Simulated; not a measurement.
Consider the formal exchange of groups at the Si–C bond: `F[SiH2][CH2][SnH2][F]` + `C=CCS` → `F[SiH2]CS` + `C=C[CH2][SnH2][F]`.

Isolated molecules relaxed with PBE0-D4/def2-TZVP; ΔE leaves out vibrations. CBS: MP2 limit from def2 TZ/QZ plus the TZ coupled-cluster correction, frozen cores. Functionals use def2-TZVPP. B3LYP here is the variant with VWN-RPA as its local correlation; programs differ in this. Elements past krypton have def2 core potentials. For Sn outer-core shells are correlated without core-valence functions, which leaves a few kJ/mol of doubt a bond. Each species was taken in one conformer, which may not be the lowest.

Q: Is it downhill or uphill in electronic energy at CCSD(T)/CBS, and by how much? (Estimate.)

A: Computed: Uphill: ΔE = +16.8 kJ/mol.

Q: What do these levels give: ωB97M-V, PBE, r2SCAN, B3LYP, HF/def2-QZVPP, HF/CBS(def2)? (Estimate.)

A: Computed: ωB97M-V 15.6, PBE 10.9, r2SCAN 13.1, B3LYP 12.4, HF/def2-QZVPP 18.0, HF/CBS(def2) 18.1 kJ/mol.

Largest T1 diagnostic among the species: 0.013.

Wall times of runs on species here (9 to 12 atoms): PBE0-D4/def2-TZVPP single point (4 runs), 1.9 to 6 s each; PBE0-D4/def2-TZVP vibrational analysis (3 runs), 87 s to 3.5 min each. They ran on 2 to 4 threads of various AMD EPYC and Arm Neoverse processors (where recorded). Some hosts were shared, and the program was a development build.
